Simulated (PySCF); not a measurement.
## A series of derivatives of C=CO[SiH2]CC=O

Parent skeleton `[CH2:1]=[CH:2][O:3][SiH2:4][CH2:5][CH:6]=[O:7]`; one hydrogen on atom 6 is replaced by X. Hydrogens on one atom are averaged.

- structure optimised with GFN2-xTB
- PBE0/pcSseg-1 with gauge-including orbitals
- program: PySCF 2.14.0 with density-fitted response routines
- fast rotation and ring inversion assumed for equivalent nuclei, non-relativistic, one computed conformer, isolated molecule

Referencing at the same level of theory: $^{13}$C (σ = 186.93 ppm), $^{29}$Si (σ = 349.16 ppm), $^{1}$H (σ = 31.72 ppm) against TMS; H2O for $^{17}$O (σ = 336.08 ppm).

Parent (X = H): C1 103.8, C2 152.7, O3 106.6, Si4 -33.0, C5 39.2, C6 204.4, O7 671.9, H(C1) 4.90, H(C2) 6.53 ppm. Effects are Δδ = δ(X) − δ(H), positive for deshielding.

Known members:
```
      X     C1    C2     O3    Si4     C5     C6      O7  H(C1)  H(C2)
ethynyl   -7.9  +3.6   +2.9  +11.3   +1.8  -15.2   +13.0  -0.46  +0.17
  NHCH3  -10.6  +4.3  +12.9   -4.4  -14.6  -29.9  -264.8  -0.58  +0.08
    NH2   -0.8  +0.1   +5.0  +10.5  -11.6  -30.8  -253.9  +0.36  +0.02
   NMe2  -11.0  +4.4  +16.6   -8.9  -15.2  -27.3  -256.6  -0.59  +0.10
 NHSiH3  -10.3  +4.2  +13.0   -6.0  -15.9  -18.8  -231.0  -0.54  +0.10
```

Four more derivatives gave (Δδ, ppm):
```csv
compound,C1,C2,O3,Si4,C5,C6,O7,H(C1),H(C2)
1,-8.4,+3.8,+6.4,+14.9,-7.3,-21.4,-161.8,-0.46,+0.14
2,-9.1,+3.9,+6.1,+1.2,-17.9,-25.2,-231.3,-0.51,+0.10
3,-8.1,+3.7,+3.2,+13.3,-10.7,-26.5,-214.4,-0.45,+0.15
4,-8.3,+3.7,+3.9,+12.7,-12.2,-27.2,-224.9,-0.48,+0.13
```

Q: Their substituents are N=CH2, OCH3, OH, OSiH3. Which is which?

A: 1: X = N=CH2 (C=CO[SiH2]CC(=O)N=C); 2: X = OH (C=CO[SiH2]CC(=O)O); 3: X = OSiH3 (C=CO[SiH2]CC(=O)O[SiH3]); 4: X = OCH3 (C=CO[SiH2]CC(=O)OC).

Unscaled 17O shifts of doubly bonded oxygen tend to come out too high, by tens of ppm or more. Experimental scales use liquid or dissolved standards, which lie at an offset from isolated H2O (liquid H2O: subtract about 36 ppm).

Run times: 10 timed runs behind this (PBE0/pcSseg-1 NMR shielding; inputs of 15 to 23 atoms) needed 18 s to 2.1 min of wall time each (median 70 s), on one thread of AMD EPYC 9R45 or Arm Neoverse N1. The hosts were shared, so the times are rough.
